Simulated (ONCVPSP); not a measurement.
## Building the ONCV potential for Lu (Z = 71) (PBEsol, scalar-relativistic).

The input file (ONCVPSP 4.0.1):

```
# ATOM AND REFERENCE CONFIGURATION
# atsym  z   nc   nv     iexc    psfile
  Lu 71.00    9    6  -116133      upf
#
#   n    l    f
    1    0    2.00
    2    0    2.00
    2    1    6.00
    3    0    2.00
    3    1    6.00
    3    2   10.00
    4    0    2.00
    4    1    6.00
    4    2   10.00
    4    3   14.00
    5    0    2.00
    5    1    6.00
    5    2    1.00
    6    0    1.50
    6    1    0.50
#
# PSEUDOPOTENTIAL AND OPTIMIZATION
# lmax
    3
#
#   l,   rc,      ep,       ncon, nbas, qcut
    0    2.30    0.00    3    7    4.70
    1    2.70    0.00    4    9    5.10
    2    3.00    0.00    3    7    4.60
    3    0.80    0.00    4    9   22.00
#
# LOCAL POTENTIAL
# lloc, lpopt,  rc(5),   dvloc0
    4    5    0.80    0.00
#
# VANDERBILT-KLEINMAN-BYLANDER PROJECTORs
# l, nproj, debl
    0    2    1.50
    1    2    1.70
    2    2    3.80
    3    2    2.90
#
# MODEL CORE CHARGE
# icmod, fcfact, rcfact
    3    2.25    1.35
#
# LOG DERIVATIVE ANALYSIS
# epsh1, epsh2, depsh
   -4.00    5.00    0.02
#
# OUTPUT GRID
# rlmax, drl
    6.00    0.01
#
# TEST CONFIGURATIONS
# ncnf
    4
# nvcnf
#   n    l    f
    6
    4    3   14.00
    5    0    2.00
    5    1    6.00
    5    2    1.00
    6    0    2.00
    6    1    0.00
#
    6
    4    3   14.00
    5    0    2.00
    5    1    6.00
    5    2    1.00
    6    0    1.00
    6    1    0.00
#
    6
    4    3   14.00
    5    0    2.00
    5    1    6.00
    5    2    1.00
    6    0    0.00
    6    1    0.00
#
    6
    4    3   13.00
    5    0    2.00
    5    1    6.00
    5    2    0.00
    6    0    0.00
    6    1    0.00
#
```

Command:

```bash
oncvpsp.x < Lu.dat > Lu.out
```

The program printed (shortened: citation, most of the input echo, consistency checks and plot data are left out):

```
ONCVPSP  (Optimized Norm-Conservinng Vanderbilt PSeudopotential)
scalar-relativistic version 4.0.1

#   n    l    f        energy (Ha)
    1    0    2.00    -2.3234060E+03
    2    0    2.00    -3.9553166E+02
    2    1    6.00    -3.4798589E+02
    3    0    2.00    -8.9648934E+01
    3    1    6.00    -7.5384145E+01
    3    2   10.00    -5.8258998E+01
    4    0    2.00    -1.7857468E+01
    4    1    6.00    -1.3176802E+01
    4    2   10.00    -7.0746140E+00
    4    3   14.00    -3.8216531E-01
    5    0    2.00    -2.2726393E+00
    5    1    6.00    -1.1917724E+00
    5    2    1.00    -8.5750080E-02
    6    0    1.50    -1.8808921E-01
    6    1    0.50    -6.1288065E-02

Reference configufation results
  iterations    36
  all-electron total energy (Ha)   -1.45588204D+04

Begin loop to  construct optimized pseudo wave functions
and semi-local pseudopoentials for all angular momenta

Calculating optimized projector #   1

 for l=   0

    Fraction of norm inside rc  0.989060
    Optimizing pswf for qcut=   4.70 a_B^-1,  ecut=  11.05 Ha
    Residual kinetic energy error=  8.88D-07 Ha

    Energy error per electron        Cutoff
         Ha          eV             Ha
         0.01000     0.27211        4.26
         0.00100     0.02721        5.68
         0.00010     0.00272        6.78
         0.00001     0.00027        7.84

Calculating optimized projector #   2

 for l=   0

    Fraction of norm inside rc  0.132471
    Optimizing pswf for qcut=   4.70 a_B^-1,  ecut=  11.05 Ha
    Residual kinetic energy error=  1.27D-05 Ha

    Energy error per electron        Cutoff
         Ha          eV             Ha
         0.01000     0.27211        3.17
         0.00100     0.02721        4.56
         0.00010     0.00272        8.24
         0.00001     0.00027       12.12

Calculating optimized projector #   1

 for l=   1

    Fraction of norm inside rc  0.982451
    Optimizing pswf for qcut=   5.10 a_B^-1,  ecut=  12.98 Ha
    Residual kinetic energy error=  7.12D-07 Ha

    Energy error per electron        Cutoff
         Ha          eV             Ha
         0.01000     0.27211        6.85
         0.00100     0.02721        8.77
         0.00010     0.00272       10.41
         0.00001     0.00027       11.55

Calculating optimized projector #   2

 for l=   1

    Fraction of norm inside rc  0.064386
    Optimizing pswf for qcut=   5.10 a_B^-1,  ecut=  12.98 Ha
    Residual kinetic energy error=  9.24D-08 Ha

    Energy error per electron        Cutoff
         Ha          eV             Ha
         0.01000     0.27211        4.59
         0.00100     0.02721        6.94
         0.00010     0.00272        8.92
         0.00001     0.00027       10.56

   Wellstate for l =  2  n =  9
     eigenvalue =   3.7142
     asymptotic potential =   4.2142
     half-point radius =  5.1435

Calculating optimized projector #   1

 for l=   2

    Fraction of norm inside rc  0.643728
    Optimizing pswf for qcut=   4.60 a_B^-1,  ecut=  10.60 Ha
    Residual kinetic energy error=  2.32D-06 Ha

    Energy error per electron        Cutoff
         Ha          eV             Ha
         0.01000     0.27211        5.71
         0.00100     0.02721        7.43
         0.00010     0.00272        8.71
         0.00001     0.00027        9.82

Calculating optimized projector #   2

 for l=   2

    Fraction of norm inside rc  0.164208
    Optimizing pswf for qcut=   4.60 a_B^-1,  ecut=  10.60 Ha
    Residual kinetic energy error=  9.53D-04 Ha

    Energy error per electron        Cutoff
         Ha          eV             Ha
         0.01000     0.27211        8.49
         0.00100     0.02721       11.04
         0.00010     0.00272       28.12
         0.00001     0.00027       55.95

   Wellstate for l =  3  n =  5
     eigenvalue =   2.5178
     asymptotic potential =   3.0178
     half-point radius =  1.9593

Calculating optimized projector #   1

 for l=   3

    Fraction of norm inside rc  0.680420
    Optimizing pswf for qcut=  21.98 a_B^-1,  ecut= 241.48 Ha
    Residual kinetic energy error=  1.02D-05 Ha

    Energy error per electron        Cutoff
         Ha          eV             Ha
         0.01000     0.27211      177.93
         0.00100     0.02721      202.65
         0.00010     0.00272      221.73
         0.00001     0.00027      243.38

Calculating optimized projector #   2

 for l=   3

    Fraction of norm inside rc  0.089747
    Optimizing pswf for qcut=  21.98 a_B^-1,  ecut= 241.48 Ha
    Residual kinetic energy error=  4.00D-06 Ha

    Energy error per electron        Cutoff
         Ha          eV             Ha
         0.01000     0.27211      166.07
         0.00100     0.02721      194.74
         0.00010     0.00272      216.99
         0.00001     0.00027      234.19

Construct Vanderbilt / Kleinmman-Bylander projectors

B matrix Hermiticity error, ll=   0
   1   2    2.1459E-04

  Orthonormal projector coefficients  2.1518E+01  1.2507E+00

B matrix Hermiticity error, ll=   1
   1   2    6.2788E-05

  Orthonormal projector coefficients  1.5966E+01  1.4023E+00

B matrix Hermiticity error, ll=   2
   1   2   -1.4091E-04

  Orthonormal projector coefficients  7.7035E+00 -8.1772E-01

B matrix Hermiticity error, ll=   3
   1   2    1.1028E-03

  Orthonormal projector coefficients -4.0322E+01 -1.0739E+01

Model core correction analysis
  based on d2Exc/dn_idn_j

d2excae - all-electron derivatives

   -2.117374D-02   -1.182939D-02   -8.686569D-03   -2.498947D-03
   -1.041654D-03   -3.974580D-04
   -1.182921D-02   -2.612420D-02   -2.285636D-02   -7.274372D-03
   -1.547312D-03   -7.159290D-04
   -8.686426D-03   -2.285632D-02   -2.354153D-02   -1.113845D-02
   -3.097840D-03   -8.697582D-04
   -2.498860D-03   -7.274282D-03   -1.113824D-02   -1.873108D-02
   -1.869586D-02   -1.132035D-02
   -1.041553D-03   -1.547128D-03   -3.097287D-03   -1.868998D-02
   -2.752321D-02   -1.994316D-02
   -3.974365D-04   -7.159396D-04   -8.697283D-04   -1.130973D-02
   -1.993088D-02   -2.769499D-02

d2excps - pseudofunction derivatives with no core correction

   -4.053814D-02   -2.216861D-02   -1.174851D-02   -2.321378D-03
   -1.767430D-03   -5.746608D-04
   -2.216874D-02   -2.370690D-02   -2.050784D-02   -6.147372D-03
   -1.544034D-03   -6.791339D-04
   -1.174842D-02   -2.050764D-02   -2.366289D-02   -1.118423D-02
   -2.983218D-03   -8.750148D-04
   -2.321283D-03   -6.147191D-03   -1.118395D-02   -1.968472D-02
   -1.884193D-02   -1.130557D-02
   -1.767349D-03   -1.543764D-03   -2.982656D-03   -1.883613D-02
   -2.750249D-02   -1.993848D-02
   -5.746435D-04   -6.791367D-04   -8.749839D-04   -1.129494D-02
   -1.992614D-02   -2.769602D-02

rms 2nd derivative error    4.180420E-03

rmatch, rhocmatch    0.7145   35.7286

Teter function model core charge with specified parameters

d2excps - pseudofunction derivatives with core correction

   -3.350516D-02   -1.874089D-02   -1.064181D-02   -2.265164D-03
   -1.498883D-03   -5.110631D-04
   -1.874088D-02   -2.166382D-02   -1.957980D-02   -6.098265D-03
   -1.401137D-03   -6.266809D-04
   -1.064168D-02   -1.957959D-02   -2.319290D-02   -1.116950D-02
   -2.921385D-03   -8.473689D-04
   -2.265067D-03   -6.098082D-03   -1.116921D-02   -1.969077D-02
   -1.883763D-02   -1.130387D-02
   -1.498791D-03   -1.400946D-03   -2.920822D-03   -1.883183D-02
   -2.749221D-02   -1.993509D-02
   -5.110433D-04   -6.266820D-04   -8.473374D-04   -1.129323D-02
   -1.992274D-02   -2.769451D-02

rms 2nd derivative error    2.892259E-03

Pseudoatom total energy -275.965810

Diagnostic tests using Vanderbilt-Kleinman-Bylander pseudopotentials
  1 or more projectors used as specified by nproj input data

   l    rcore       rmatch      e in        delta e   norm test  slope test

   0   2.3079411   2.3780152  -2.2726393   0.0000034   1.0002126   1.0001956
   0   2.3079411   2.3780152  -0.1880892   0.0000068   1.0000435   0.9999580

   1   2.7125029   2.7948603  -1.1917724  -0.0000007   1.0001201   1.0001135
   1   2.7125029   2.7948603  -0.0612881   0.0000005   1.0000126   1.0000126

   2   3.0028655   3.0940390  -0.0857501  -0.0000095   0.9999901   0.9998923
   2   3.0028655   3.0940390   3.7142499   0.0003068   0.9992660   0.9992660

   3   0.8005383   0.8248444  -0.3821653   0.0001059   1.0004593   1.0003474
   3   0.8005383   0.8248444   2.5178347  -0.0000683   1.0009292   1.0009292

 Testing for bound ghosts
   n   l    E NL Schr. Eq   E Basis Diag.   E Cutoff

       0                       -8.987190     36.00  WARNING - GHOST(-)
   1   0       -2.272636       -2.272594     36.00
   2   0       -0.188082       -0.176272     36.00

   2   1       -1.191773       -1.191765     54.10
   3   1       -0.061288       -0.040242     54.10

   3   2       -0.085760       -0.084621     28.60

   4   3       -0.382059       -0.363439    769.81

 Testing for highly-localized positive-energy ghosts
       l    <radius>/rc     E Basis Diag.   E Cutoff

       1        0.150155        2.063160     54.10  WARNING - GHOST(+)

       2        0.190879        3.831663     28.60  WARNING - GHOST(+)

Test configuration 0

   n   l     f        eae           eps        diff
   1   0  2.0000-2323.40596678
   2   0  2.0000 -395.53165590
   2   1  6.0000 -347.98589359
   3   0  2.0000  -89.64893386
   3   1  6.0000  -75.38414478
   3   2 10.0000  -58.25899848
   4   0  2.0000  -17.85746756
   4   1  6.0000  -13.17680174
   4   2 10.0000   -7.07461397
   4   3 14.0000   -0.38216531   -0.38205940    1.06D-04
   5   0  2.0000   -2.27263930   -2.27263587    3.44D-06
   5   1  6.0000   -1.19177238   -1.19177309   -7.16D-07
   5   2  1.0000   -0.08575008   -0.08575955   -9.47D-06
   6   0  1.5000   -0.18808921   -0.18808240    6.80D-06
   6   1  0.5000   -0.06128806   -0.06128759    4.74D-07

    Total energies and differences
      AE_ref= -1.45588204D+04  AE_tst= -1.45588204D+04  dif=  0.00D+00
      PS_ref= -2.75965810D+02  PS_tst= -2.75965810D+02  dif= -1.65D-11
      PSP excitation error=  1.65D-11

Test configuration 1

   n   l     f        eae           eps        diff
   1   0  2.0000-2323.37821153
   2   0  2.0000 -395.50421633
   2   1  6.0000 -347.95844999
   3   0  2.0000  -89.62158821
   3   1  6.0000  -75.35679894
   3   2 10.0000  -58.23165170
   4   0  2.0000  -17.83003700
   4   1  6.0000  -13.14935638
   4   2 10.0000   -7.04716163
   4   3 14.0000   -0.35470226   -0.35378941    9.13D-04
   5   0  2.0000   -2.24485892   -2.24464226    2.17D-04
   5   1  6.0000   -1.16418454   -1.16415261    3.19D-05
   5   2  1.0000   -0.06496523   -0.06499568   -3.04D-05
   6   0  2.0000   -0.17183639   -0.17181301    2.34D-05

    Total energies and differences
      AE_ref= -1.45588204D+04  AE_tst= -1.45588829D+04  dif= -6.25D-02
      PS_ref= -2.75965810D+02  PS_tst= -2.76028336D+02  dif= -6.25D-02
      PSP excitation error=  5.90D-07

Test configuration 2

   n   l     f        eae           eps        diff
   1   0  2.0000-2323.62724347
   2   0  2.0000 -395.75189771
   2   1  6.0000 -348.20620746
   3   0  2.0000  -89.86888019
   3   1  6.0000  -75.60409935
   3   2 10.0000  -58.47893326
   4   0  2.0000  -18.07745598
   4   1  6.0000  -13.39680415
   4   2 10.0000   -7.29459369
   4   3 14.0000   -0.60206808   -0.60337983   -1.31D-03
   5   0  2.0000   -2.49260225   -2.49346861   -8.66D-04
   5   1  6.0000   -1.41190637   -1.41234972   -4.43D-04
   5   2  1.0000   -0.29042168   -0.29056537   -1.44D-04
   6   0  1.0000   -0.37586691   -0.37589388   -2.70D-05

    Total energies and differences
      AE_ref= -1.45588204D+04  AE_tst= -1.45586113D+04  dif=  2.09D-01
      PS_ref= -2.75965810D+02  PS_tst= -2.75756681D+02  dif=  2.09D-01
      PSP excitation error= -6.25D-05

Test configuration 3

   n   l     f        eae           eps        diff
   1   0  2.0000-2323.92213374
   2   0  2.0000 -396.04477677
   2   1  6.0000 -348.49921769
   3   0  2.0000  -90.16069655
   3   1  6.0000  -75.89593389
   3   2 10.0000  -58.77080778
   4   0  2.0000  -18.36963001
   4   1  6.0000  -13.68909105
   4   2 10.0000   -7.58696013
   4   3 14.0000   -0.89430801   -0.89889321   -4.59D-03
   5   0  2.0000   -2.78577317   -2.78805147   -2.28D-03
   5   1  6.0000   -1.70358191   -1.70478959   -1.21D-03
   5   2  1.0000   -0.55172754   -0.55206105   -3.34D-04

    Total energies and differences
      AE_ref= -1.45588204D+04  AE_tst= -1.45581254D+04  dif=  6.95D-01
      PS_ref= -2.75965810D+02  PS_tst= -2.75270472D+02  dif=  6.95D-01
      PSP excitation error= -3.88D-04

Test configuration 4

psatom: WARNING lschvkbb convergence error n,l,iter=   3   2   3
ea(ii),et,emin,emax -8.575955E-02 -9.433551E-02 -9.433551E-02 -9.433551E-02
run_config: WARNING for fully non-local PS atom, stg. 1
 WARNING no output for configuration 5
```

Note: ghosts flagged at negative energy: s at -244.6 eV; GHOST(+) flagged for p at 56.1 eV, d at 104.3 eV. A true bound ghost makes a file unfit for plane-wave use.

The run took about 6 s on one core of a shared server CPU.
